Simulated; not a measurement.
A set of 12 reactions (ligand exchange), with CCSD(T)/CBS values in kJ/mol:

```csv
reaction,ΔE
`CO[Si]C` + HBr → `C[Si]Br` + CH₃OH,-1.3
`[CH3][Zr]([F])([F])[F]` + HBr → `[F][Zr]([F])([F])[Br]` + CH₄,-204.6
`C=CCB(F)F` + `C=N` → `C=NB(F)F` + `C=CC`,-53.9
`BCC#C` + `CB[SiH2]S` → `BS[SiH2]BC` + `C#CC`,-93.9
`[SiH3]OCS[SiH3]` + `BN[SiH3]` → `BN([SiH3])[SiH3]` + `[SiH3]OCS`,15.6
`OC[B](Cl)[GeH3]` + HCl → `[Cl][GeH3]` + `OCBCl`,-78.3
`N[SiH](F)C[SiH3]` + `[NH2][GeH2][NH2]` → `[NH2][GeH2][NH][SiH](N)F` + `C[SiH3]`,-79.5
`O[SiH2][AlH2]` + `[F][Al]([F])[SH]` → `[F][Al]([F])[S][AlH2]` + `O[SiH3]`,-159.3
`O[SiH2][SiH]([SiH3])Cl` + `O[SiH]1C=C1` → `O[SiH2]O[SiH]1C=C1` + `[SiH3][SiH2]Cl`,-125.6
`C[CH]([GeH3])Br` + `N[SiH](F)Cl` → `F[SiH](Cl)[NH][GeH3]` + `CCBr`,-28.5
`[AlH2][CH2][SiH2][SeH]` + HCl → `Cl[SiH2][SeH]` + `[CH3][AlH2]`,-38.0
`O[SiH](O)[AlH2]` + `C[SiH](O)O` → `C[SiH](O)O[SiH](O)O` + `[AlH3]`,-168.6
```

Isolated molecules relaxed with PBE0-D4/def2-TZVP; ΔE leaves out vibrations. CBS: MP2 limit from def2 TZ/QZ plus the TZ coupled-cluster correction, frozen cores. This one scheme is used for every species. Functionals use def2-TZVPP. B3LYP here is the variant with VWN-RPA as its local correlation; programs differ in this. def2 core potentials past Kr. For Br, Ge, Se, Zr outer-core shells are correlated without core-valence functions, which leaves a few kJ/mol of doubt a bond. Scalar relativity is left out up to krypton. Each species was taken in one conformer, which may not be the lowest. Close contacts that the SMILES don't draw, and that count in the energies: Al···F 1.99 Å in `[F][Al]([F])[S][AlH2]`; Se···Al 2.70 Å in `[AlH2][CH2][SiH2][SeH]`.

Q: Give the mean, mean absolute and largest difference (level minus CCSD(T)/CBS, kJ/mol) for: ωB97X-V, ωB97M-V, r2SCAN, B3LYP, HF/def2-TZVPP, MP2/def2-TZVPP, SCS-MP2/def2-TZVPP, CCSD/def2-TZVPP, HF/def2-QZVPP, MP2/def2-QZVPP, SCS-MP2/def2-QZVPP, HF/CBS(def2), MP2/CBS(def2), CCSD/CBS(def2). (Best estimate.)

A: The calculation gave: 
| level | mean | mean absolute | largest |
| --- | --- | --- | --- |
| ωB97X-V | 0.1 | 3.5 | -8.0 |
| ωB97M-V | -1.6 | 3.0 | -7.7 |
| r2SCAN | -1.1 | 4.2 | -8.7 |
| B3LYP | -2.3 | 7.5 | -20.1 |
| HF/def2-TZVPP | -13.5 | 17.3 | -36.8 |
| MP2/def2-TZVPP | -3.6 | 4.4 | -9.8 |
| SCS-MP2/def2-TZVPP | -4.4 | 5.4 | -11.5 |
| CCSD/def2-TZVPP | -1.1 | 3.6 | -6.5 |
| HF/def2-QZVPP | -14.2 | 18.0 | -37.7 |
| MP2/def2-QZVPP | -3.8 | 4.0 | -11.7 |
| SCS-MP2/def2-QZVPP | -4.7 | 5.3 | -11.4 |
| HF/CBS(def2) | -14.3 | 18.1 | -37.8 |
| MP2/CBS(def2) | -3.6 | 4.2 | -12.8 |
| CCSD/CBS(def2) | -1.1 | 2.5 | -5.5 |

The largest T1 diagnostic in the set is 0.017, for `[CH3][Zr]([F])([F])[F]` (customary mark 0.02).

CCSD(T)/CBS is a level of theory with its own doubt, and the functionals carry their triple-zeta basis error, so these figures describe this set and don't rank the functionals.

Wall times of runs on species here (2 to 15 atoms): PBE0-D4/def2-TZVPP single point (46 runs), 0.2 to 13 s each on 2 to 4 threads, plus one NVIDIA H100 GPU for 2 of the runs; CCSD(T)/def2-QZVPP single point (7 runs), 0.95 s to 6.2 min each on 2 threads; wB97X-V/def2-TZVPP single point (46 runs), 0.6 to 17 s each on 2 to 4 threads, plus one NVIDIA H100 GPU for 2 of the runs; MP2/def2-QZVPP single point (37 runs), 3.9 to 50 s each on 2 to 4 threads, plus one NVIDIA H100 GPU for 3 of the runs; PBE0-D4/def2-TZVP relaxation (46 runs), 0.65 s to 2 min each on 2 to 4 threads, plus one NVIDIA H100 GPU for 3 of the runs; PBE0-D4/def2-TZVP vibrational analysis (37 runs), 1.5 s to 3.5 min each on 2 to 4 threads. They ran on various AMD EPYC, Arm Neoverse and Intel Xeon processors (where recorded). Some hosts and some GPUs were shared with other jobs. The program was a development build.
